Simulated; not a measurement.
**Nudged elastic band run: CH5ClOZn**

The input (input.yaml):

```yaml
crystal:
  periodic: [false, false, false]
  atoms:
    - { symbol: Zn, position_ang: [-0.145483, -0.283078, -0.627124] }
    - { symbol: C, position_ang: [1.443273, 0.808237, -0.363256] }
    - { symbol: Cl, position_ang: [-1.508181, -1.685076, -1.612612] }
    - { symbol: H, position_ang: [-1.370662, -0.626652, 1.904851] }
    - { symbol: O, position_ang: [-1.575912, -0.316259, 1.015122] }
    - { symbol: H, position_ang: [2.086925, 0.804011, -1.255931] }
    - { symbol: H, position_ang: [2.042274, 0.439617, 0.484982] }
    - { symbol: H, position_ang: [1.168056, 1.852815, -0.147502] }
    - { symbol: H, position_ang: [-2.140193, -0.993716, 0.60137] }
basis:
  gaussian: { orbitals: def2-SVP }
hamiltonian:
  xc: pbe0
  dispersion: d4
neb:
  order_check: false
  images: 5
  f_tol: 0.05
  max_iterations: 60
  final_atoms:
    - { symbol: Zn, position_ang: [-1.3238735, -0.94713041, -0.67784975] }
    - { symbol: C, position_ang: [1.12839589, 0.77281963, 0.15202594] }
    - { symbol: Cl, position_ang: [-0.67552848, -1.38415023, -2.63089727] }
    - { symbol: H, position_ang: [0.16928858, 0.66953998, 0.68254554] }
    - { symbol: O, position_ang: [-2.02701996, -0.53988997, 0.90354087] }
    - { symbol: H, position_ang: [1.07656032, 0.32237991, -0.85114197] }
    - { symbol: H, position_ang: [1.9201293, 0.27567196, 0.72837253] }
    - { symbol: H, position_ang: [1.36420746, 1.8400479, 0.04752226] }
    - { symbol: H, position_ang: [-1.63206262, -1.00938976, 1.64578184] }
  initial_path:
    images:
      - { positions_ang: [[-0.145483, -0.283078, -0.627124], [1.443273, 0.808237, -0.363256], [-1.508181, -1.685076, -1.612612], [-1.370662, -0.626652, 1.904851], [-1.575912, -0.316259, 1.015122], [2.086925, 0.804011, -1.255931], [2.042274, 0.439617, 0.484982], [1.168056, 1.852815, -0.147502], [-2.140193, -0.993716, 0.60137]] }
      - { positions_ang: [[-0.2486206, -0.44099018, -0.77750398], [1.29416482, 0.7513823, -0.22804341], [-1.48977469, -1.73941366, -1.94670664], [-0.96349978, -0.34618945, 1.51328385], [-1.47402295, -0.33070421, 0.98372398], [1.95633565, 0.72384871, -1.10288549], [1.88858644, 0.40584326, 0.6257533], [1.02166802, 1.79766055, -0.06206633], [-1.9847399, -0.82153832, 0.99434472]] }
      - { positions_ang: [[-0.35175821, -0.59890236, -0.92788397], [1.14505663, 0.69452759, -0.09283081], [-1.47136838, -1.79375132, -2.28080128], [-0.55633757, -0.06572689, 1.1217167], [-1.3721339, -0.34514941, 0.95232596], [1.8257463, 0.64368642, -0.94983998], [1.73489889, 0.37206952, 0.7665246], [0.87528004, 1.74250611, 0.02336935], [-1.8292868, -0.64936064, 1.38731944]] }
      - { positions_ang: [[-0.45489581, -0.75681455, -1.07826395], [0.99594845, 0.63767289, 0.04238178], [-1.45296208, -1.84808898, -2.61489592], [-0.14917535, 0.21473566, 0.73014954], [-1.27024486, -0.35959462, 0.92092794], [1.69515695, 0.56352413, -0.79679447], [1.58121133, 0.33829577, 0.9072959], [0.72889206, 1.68735166, 0.10880502], [-1.6738337, -0.47718297, 1.78029416]] }
      - { positions_ang: [[-0.74455504, -0.82025317, -0.94479255], [1.0400976, 0.6827218, 0.07892984], [-1.19381754, -1.69344273, -2.6202297], [-0.0430207, 0.3663371, 0.71428154], [-1.52250322, -0.41969307, 0.91513225], [1.48895808, 0.48314272, -0.8149103], [1.69418399, 0.31742117, 0.84765477], [0.94066386, 1.73825041, 0.08837743], [-1.65991001, -0.65458523, 1.73545672]] }
      - { positions_ang: [[-1.03421427, -0.88369179, -0.81132115], [1.08424675, 0.72777071, 0.11547789], [-0.93467301, -1.53879648, -2.62556348], [0.06313394, 0.51793854, 0.69841354], [-1.77476159, -0.47979152, 0.90933656], [1.2827592, 0.40276131, -0.83302613], [1.80715665, 0.29654656, 0.78801365], [1.15243566, 1.78914915, 0.06794984], [-1.64598631, -0.8319875, 1.69061928]] }
      - { positions_ang: [[-1.3238735, -0.94713041, -0.67784975], [1.12839589, 0.77281963, 0.15202594], [-0.67552848, -1.38415023, -2.63089727], [0.16928858, 0.66953998, 0.68254554], [-2.02701996, -0.53988997, 0.90354087], [1.07656032, 0.32237991, -0.85114197], [1.9201293, 0.27567196, 0.72837253], [1.36420746, 1.8400479, 0.04752226], [-1.63206262, -1.00938976, 1.64578184]] }
```

Launched with:

```bash
$ dft run input.yaml --threads 2 --pin off --max-ram 3072MiB --backend cpu --events-out ev --progress --plain --runs-dir out
```

Output, in part (warnings, iteration lines, the closing report on the highest movable image, with atoms numbered from 0):

```
NEB end point (image 0): max|allowed force component| = 8.565e-3 eV/Å (the criterion of neb.relax_end_points is 1.000e-2)
NEB end point (image 6): max|allowed force component| = 2.812e-2 eV/Å (the criterion of neb.relax_end_points is 1.000e-2)
NEB iter   1: max|band force component| = 2.586e1 eV/Å  barrier→ = 5.9954 eV  barrier← = 5.8359 eV  Δτ_max = 0.2000 Å  (187 SCF iters)
NEB iter   2: max|band force component| = 2.774e0 eV/Å  barrier→ = 1.5016 eV  barrier← = 1.3421 eV  Δτ_max = 0.2000 Å  (156 SCF iters)
NEB iter   3: max|band force component| = 1.547e0 eV/Å  barrier→ = 1.2733 eV  barrier← = 1.1138 eV  Δτ_max = 0.1960 Å  (147 SCF iters)
NEB iter   4: max|band force component| = 5.900e-1 eV/Å  barrier→ = 1.0115 eV  barrier← = 0.8520 eV  Δτ_max = 0.1968 Å  (142 SCF iters)
NEB iter   5: max|band force component| = 7.632e-1 eV/Å  barrier→ = 0.8044 eV  barrier← = 0.6449 eV  CI = image 4  Δτ_max = 0.1971 Å  (145 SCF iters)
NEB iter   6: max|band force component| = 1.768e0 eV/Å  barrier→ = 1.4138 eV  barrier← = 1.2543 eV  CI = image 4  Δτ_max = 0.1018 Å  (146 SCF iters)
NEB iter   7: max|band force component| = 1.183e0 eV/Å  barrier→ = 1.3989 eV  barrier← = 1.2394 eV  CI = image 4  Δτ_max = 0.2000 Å  (152 SCF iters)
NEB iter   8: max|band force component| = 5.865e-1 eV/Å  barrier→ = 1.3794 eV  barrier← = 1.2199 eV  CI = image 4  Δτ_max = 0.0969 Å  (138 SCF iters)
NEB iter   9: max|band force component| = 2.143e-1 eV/Å  barrier→ = 1.3792 eV  barrier← = 1.2197 eV  CI = image 4  Δτ_max = 0.0620 Å  (149 SCF iters)
NEB iter  10: max|band force component| = 1.758e-1 eV/Å  barrier→ = 1.3693 eV  barrier← = 1.2098 eV  CI = image 4  Δτ_max = 0.2000 Å  (140 SCF iters)
NEB iter  11: max|band force component| = 3.174e-1 eV/Å  barrier→ = 1.3580 eV  barrier← = 1.1985 eV  CI = image 4  Δτ_max = 0.0891 Å  (145 SCF iters)
NEB iter  12: max|band force component| = 1.112e-1 eV/Å  barrier→ = 1.3504 eV  barrier← = 1.1908 eV  CI = image 4  Δτ_max = 0.0523 Å  (142 SCF iters)
NEB iter  13: max|band force component| = 6.696e-2 eV/Å  barrier→ = 1.3473 eV  barrier← = 1.1878 eV  CI = image 4  Δτ_max = 0.0590 Å  (149 SCF iters)
NEB iter  14: max|band force component| = 2.909e-2 eV/Å  barrier→ = 1.3465 eV  barrier← = 1.1870 eV  CI = image 4  Δτ_max = 0.0000 Å  (288 SCF iters)
Total energy: -64081.14017704 eV, -2354.9384657494 hartree
Atom 0 at    -0.694111    -0.556649    -0.813249 Å, force     0.002143     0.001961    -0.030662 eV/Å
Atom 1 at     0.935499     0.621091     0.041845 Å, force     0.014945     0.004806    -0.035193 eV/Å
Atom 2 at    -1.130077    -1.548793    -2.639271 Å, force    -0.000327     0.004689     0.009501 eV/Å
Atom 3 at    -0.196594     0.211864     0.787942 Å, force    -0.023368    -0.015177     0.023421 eV/Å
Atom 4 at    -1.348825    -0.211416     0.987797 Å, force     0.005844     0.000318     0.007122 eV/Å
Atom 5 at     1.516605     0.185766    -0.795897 Å, force     0.000978    -0.002266     0.015142 eV/Å
Atom 6 at     1.588636     0.471380     0.917255 Å, force    -0.003874     0.003320     0.006712 eV/Å
Atom 7 at     0.857065     1.701273    -0.152207 Å, force    -0.001367    -0.001928     0.000147 eV/Å
Atom 8 at    -1.528102    -0.874617     1.665685 Å, force     0.005027     0.004277     0.003810 eV/Å
Dipole moment:     0.241769     0.059494     0.593151 e Å
```

It converged. A vibrational analysis at the climbing image gives one clearly imaginary mode, 1347i cm⁻¹, and a faint second one (22i cm⁻¹) that may be numerical noise or a soft torsion: probably a first-order saddle point. The orbitals stay closed-shell, which can raise the energy where a bond breaks towards radicals; this wasn't checked here.

Final band (atoms are numbered from 1 in the order of the input):

```json
{"image": "0", "path coordinate (Å)": "0.00", "energy (eV)": "0.00", "Zn1–C2 (Å)": "1.95", "H4–O5 (Å)": "0.96", "C2–H4 (Å)": "3.89"}
{"image": "1", "path coordinate (Å)": "0.86", "energy (eV)": "0.05", "Zn1–C2 (Å)": "1.95", "H4–O5 (Å)": "0.96", "C2–H4 (Å)": "3.41"}
{"image": "2", "path coordinate (Å)": "1.71", "energy (eV)": "0.16", "Zn1–C2 (Å)": "1.95", "H4–O5 (Å)": "0.96", "C2–H4 (Å)": "2.82"}
{"image": "3", "path coordinate (Å)": "2.57", "energy (eV)": "0.40", "Zn1–C2 (Å)": "1.98", "H4–O5 (Å)": "0.97", "C2–H4 (Å)": "2.15"}
{"image": "4", "path coordinate (Å)": "3.42", "energy (eV)": "1.35", "Zn1–C2 (Å)": "2.18", "H4–O5 (Å)": "1.24", "C2–H4 (Å)": "1.42"}
{"image": "5", "path coordinate (Å)": "4.31", "energy (eV)": "0.31", "Zn1–C2 (Å)": "2.78", "H4–O5 (Å)": "1.98", "C2–H4 (Å)": "1.11"}
{"image": "6", "path coordinate (Å)": "5.19", "energy (eV)": "0.16", "Zn1–C2 (Å)": "3.11", "H4–O5 (Å)": "2.52", "C2–H4 (Å)": "1.10"}
```

The run took 3.1 min on 2 threads of Intel(R) Xeon(R) CPU @ 2.80GHz (Skylake/Cascade Lake), with other jobs on the host, peak memory 0.26 GiB.
